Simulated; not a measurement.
Reactions of C2H7FSi2, SMILES `CC1[SiH2][SiH]1F`.

Computed with an electronic-structure code on PBE0-D4/def2-TZVP structures; ΔE is electronic, products minus reactants. CBS: MP2 limit from def2 TZ/QZ plus the TZ coupled-cluster correction, frozen cores. This one scheme is used for every species, atoms too. Functionals use def2-TZVPP. Open shells (•) are unrestricted, without spin–orbit coupling. Spin–orbit coupling would lower the free atoms: a little for C, F, Si. Each species was taken in one conformer, which may not be the lowest.

| reaction | CCSD/CBS(def2) (kJ/mol) | ωB97X-V (kJ/mol) | HF/CBS(def2) (kJ/mol) | r2SCAN-D4 (kJ/mol) |
| --- | --- | --- | --- | --- |
| `C[C@H]1[SiH2][Si@@H]1F` → `FC1([SiH3])C[SiH2]1` | 225 | 213 | 221 | 220 |
| `C[C@H]1[SiH2][Si@@H]1F` + H₂ → `CC1[SiH2][SiH2]1` + H–F | 95 | 100 | 101 | 105 |
| `C[C@H]1[SiH2][Si@@H]1F` → `CC1(F)[SiH2][SiH2]1` | 231 | 218 | 237 | 220 |
| `C[C@H]1[SiH2][Si@@H]1F` → `C=C[SiH2][SiH2]F` | -40 | -29 | -76 | -22 |
| `C[C@H]1[SiH2][Si@@H]1F` → `FC1C[SiH2][SiH2]1` | 147 | 133 | 145 | 146 |
| `C[C@H]1[SiH2][Si@@H]1F` → `F[C@H]1C[Si@H]1[SiH3]` | 212 | 197 | 209 | 201 |
| `C[C@H]1[SiH2][Si@@H]1F` → `F[SiH2]C1C[SiH2]1` | -38 | -34 | -47 | -29 |
| `C[C@H]1[SiH2][Si@@H]1F` → 2 C• + F• + 7 H• + 2 Si• | 4260 | 4335 | 3229 | 4328 |

(1) Give the CCSD(T)/CBS values in the same order. (Estimate.)

Largest T1 diagnostic: 0.013, for `CC1(F)[SiH2][SiH2]1`.

Answers

(1) The calculation gave: 224, 96, 228, -37, 147, 210, -37, 4316 kJ/mol.

Wall times of runs on species here (2 to 12 atoms): PBE0-D4/def2-TZVPP single point (10 runs), 0.05 to 4.1 s each; wB97X-V/def2-TZVPP single point (10 runs), 0.15 to 11 s each; PBE0-D4/def2-TZVP relaxation (10 runs), 0.15 to 45 s each; PBE0-D4/def2-TZVP vibrational analysis (5 runs), 0.15 s to 3.4 min each. They ran on 2 to 4 threads of various AMD EPYC, Arm Neoverse and Intel Xeon processors (where recorded). Some hosts were shared with other jobs. The program was a development build.
